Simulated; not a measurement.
`F[SiH2][SiH](Cl)Cl` + H₂O → `O[SiH](Cl)[SiH2]F` + HCl at 600 K and 1 bar (formal hydrolysis of the Si–Cl bond).

Computed with an electronic-structure code on PBE0-D4/def2-TZVP structures; ΔE is electronic, products minus reactants. CCSD(T)/CBS is the MP2 limit (def2-TZVPP, def2-QZVPP) plus CCSD(T) − MP2 in def2-TZVPP, frozen cores. This one scheme is used for every species. One conformer a species, not always the lowest.

| species | CCSD(T)/CBS energy (Eh) | H − E (kJ/mol) | S (J/(mol·K)) |
| --- | --- | --- | --- |
| `F[SiH2][SiH](Cl)Cl` | -1599.46845 | 147.2 | 467.5 |
| H₂O | -76.37941 | 76.8 | 212.8 |
| `O[SiH](Cl)[SiH2]F` | -1215.46540 | 183.7 | 471.6 |
| HCl | -460.38127 | 35.4 | 207.2 |

H − E and S are ideal-gas, rigid-rotor, harmonic terms from PBE0-D4/def2-TZVP, for one conformer and one mirror image of each species. 1 Eh = 2625.50 kJ/mol, R = 8.31446 J/(mol·K).

Task: By hand: ΔE, ΔH, ΔS and ΔG.

Result: ΔE = (-1215.46540) + (-460.38127) − (-1599.46845) − (-76.37941) = 0.00119 Eh = 3.1 kJ/mol. Δ(H − E) = 183.7 + 35.4 − 147.2 − 76.8 = -4.9, so ΔH = -1.8 kJ/mol. ΔS = 471.6 + 207.2 − 467.5 − 212.8 = -1.5 J/(mol·K). ΔG = -1.8 − 600 × (-1.5)/1000 = -0.9 kJ/mol.

Task: By hand: the equilibrium constant, and the temperature at which ΔG would vanish if ΔH and ΔS stayed fixed.

Result: log₁₀ K = −ΔG/(RT ln 10) = 0.1. ΔG = 0 at ΔH/ΔS = 1200 K, though so small a ΔH makes that figure unsure.

TΔS isn't small against ΔH here. The sign of ΔG lies within the doubt. A doubt of 5 kJ/mol in ΔE shifts log₁₀ K by 0.4 here. Other conformers and mirror images would add mixing entropy, several J/(mol·K) or more a flexible species. Modes under 60 cm⁻¹, often nearly free rotors, make the harmonic entropy too high. These are equilibria of isolated gas molecules and say nothing of rates. Largest T1 diagnostic: 0.012 (customary marks: 0.02 for closed shells, 0.045 for open ones).

Wall times of runs on species here (2 to 9 atoms): CCSD(T)/def2-QZVPP single point (2 runs), 0.95 to 1.4 s each on 2 threads; MP2/def2-QZVPP single point (2 runs), 13 to 14 s each on 4 threads; PBE0-D4/def2-TZVP relaxation (4 runs), 0.65 to 70 s each on 2 to 4 threads; PBE0-D4/def2-TZVP vibrational analysis (4 runs), 0.8 to 93 s each on 2 to 4 threads. They ran on Intel Xeon Platinum 8488C or Intel Xeon at 2.6 GHz (where recorded). Some hosts were shared with other jobs. The program was a development build.
